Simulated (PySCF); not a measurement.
Results of a calculation; reference values are marked as such.
**Si2GeH8NO3**

Si2GeH8NO3 is a small molecule (built as: Si site whose three back bonds go to OSiH3, OGeH3, OH; end group NH), neutral, doublet. The structure, one conformer, was relaxed in the gas phase by PBE0-D3(BJ)/def2-SVP. No frequency run checks that it is a minimum.

SMILES: [NH][Si](O)(O[SiH3])[O][GeH3]

```xyz
15

Si    0.076    0.770    0.698
O     1.259    0.990   -0.427
Si    1.594    0.456   -1.967
O    -1.103   -0.186    0.077
Ge   -1.661   -1.820    0.549
O     0.639   -0.019    2.033
N    -0.446    2.373    1.163
H     1.535   -1.036   -2.030
H     2.965    0.914   -2.322
H     0.614    1.022   -2.941
H    -0.461   -2.779    0.523
H    -2.705   -2.196   -0.512
H    -2.290   -1.738    1.949
H     1.185    0.488    2.641
H    -1.210    2.735    0.580
```
Atoms count from 1 in this order.

EPR values by unrestricted B3LYP, IGLO-III on N O Si, def2-TZVP-core on Ge, pcH-1 on H (-core: s and p functions uncontracted, three tight s functions added).

Task: Predict g and the largest hyperfine couplings. Where does the spin sit?

Result: g = 2.0023, 2.0037, 2.0091. The spin sits on N7 (101 %, bonded to 1 Si + 1 H) by Mulliken populations.
```tsv
atom	isotope	isotropic (MHz)	dipolar, principal values (MHz)
N7	14N	27.3	-41.6, -41.1, 82.7
H15	1H	-57.8	-51.3, -8.2, 59.6
Si1	29Si	42.4	-1.8, 0.2, 1.6
O2	17O	-15.9	-10.0, 4.9, 5.1
O6	17O	-1.3	-5.5, 2.6, 2.9
H14	1H	-1.0	-3.2, -1.8, 5.1
```

Task: How do the isotropic couplings move with BHandHLYP?

Result: N7 27.3 to 36.3 MHz, H15 -57.8 to -66.5 MHz, Si1 42.4 to 46.9 MHz, O2 -15.9 to -16.0 MHz.

Hyperfine couplings lack scalar relativity, which matters from Cu on.

Run times: of two timed runs behind this (inputs of 15 atoms), the shorter needed 3 min of wall time and the longer 3.5 min, on one thread of AMD EPYC 9R45. The hosts were shared, so the times are rough.
